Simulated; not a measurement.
Values are calculated unless marked as measured or tabulated.
Task: The astatine ion At+, configuration [Hg] 6p4. Level of theory: Dirac Kohn-Sham, PBE, spin-unpolarised, spherical densities, point nucleus; open shells fill j = l - 1/2 first (a radial shooting solver on a logarithmic mesh with Libxc functionals).

Spin-orbit splittings of the eigenvalues, e(l+1/2) - e(l-1/2), with zeta = 2 splitting/(2l+1) and mean radii in bohr:

| shell | occ. | splitting (eV) | zeta (eV) | <r> j=l-1/2 | <r> j=l+1/2 |
|---|---|---|---|---|---|
| 2p | 6 | 2601 | 1734 | 0.05196 | 0.06126 |
| 3p | 6 | 586.3 | 390.9 | 0.1559 | 0.1728 |
| 3d | 10 | ? | ? | 0.1498 | 0.1549 |
| 4p | 6 | 146.4 | 97.61 | 0.3632 | 0.3983 |
| 4d | 10 | 27.29 | 10.92 | 0.4000 | 0.4110 |
| 4f | 14 | 6.493 | 1.855 | 0.4149 | 0.4208 |
| 5p | 6 | 29.81 | 19.87 | 0.8349 | 0.9206 |
| 5d | 10 | 3.916 | 1.566 | 1.102 | 1.139 |
| 6p | 4 | 3.314 | 2.210 | 2.280 | 2.581 |

Estimate the 3d splitting.

Result: 123.2 eV (zeta = 49.30 eV).

Run time: the calculation behind this took 0.27 s on one thread (processor not recorded).
